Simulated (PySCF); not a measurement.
**[Ra(H2CO)]2+: one run**

[Ra(H2CO)]2+ (singlet). PySCF 2.14.0, RKS CAM-B3LYP, Ra CRENBL with ECP78, O def2-SVP, C def2-SVP, H def2-SVP; non-relativistic Hamiltonian with scalar-relativistic core potentials where named; density fitting; no spin-orbit coupling. Purpose: singlet excitations, Tamm-Dancoff CAM-B3LYP.

```python
mol = gto.M(atom='''
Ra    -0.00000     0.00000    -0.23157
O     -0.00000     0.00000     2.37346
C      0.00000     0.00000     3.61226
H      0.96048    -0.00000     4.18527
H     -0.96048     0.00000     4.18527''',
    basis={'Ra': 'CRENBL', 'O': 'def2-SVP', 'C': 'def2-SVP', 'H': 'def2-SVP'},
    ecp={'Ra': 'CRENBL'},
    charge=2, spin=0)
mf = dft.RKS(mol, xc='CAMB3LYP')
mf.grids.atom_grid = (50, 194)
mf = mf.density_fit()  # fitting sets: Ra AutoAux, O def2-universal-JKFIT, C def2-universal-JKFIT, H def2-universal-JKFIT
mf.conv_tol = 1e-08; mf.max_cycle = 55
mf.kernel(dm0)  # dm0: converged density of the relaxed state
td = mf.TDA(); td.nstates = 8; td.kernel()
```

Run from Python with OMP_NUM_THREADS=2; the lines above give its settings. Where DIIS fails, smearing, a level shift and second-order steps follow.
It took 14 s on 2 threads of Intel(R) Xeon(R) Platinum 8488C (Sapphire Rapids), with other jobs on the host, from an already converged density.

Task: Where do the frontier levels lie, over both spins?

Result: HOMO -18.48 eV, LUMO -9.62 eV. 

Task: What are the Mulliken charges and spins?

Result: 
| atom | charge (e) | spin (e) |
| --- | --- | --- |
| Ra1 | 1.828 | 0.000 |
| O2 | -0.399 | 0.000 |
| C3 | 0.263 | 0.000 |
| H4 | 0.154 | 0.000 |
| H5 | 0.154 | 0.000 |

Task: Which singlet excitations follow (Tamm-Dancoff, 8 states)?

Result: 
```tsv
state	eV	oscillator strength
1	4.32	0.0000
2	6.25	0.0036
3	7.49	0.0003
4	7.49	0.0006
5	7.64	0.0000
6	7.84	0.1996
7	8.50	0.0011
8	9.14	0.0163
```

The geometry was relaxed with BP86 (Ra CRENBL with ECP78, O def2-SVP, C def2-SVP, H def2-SVP).
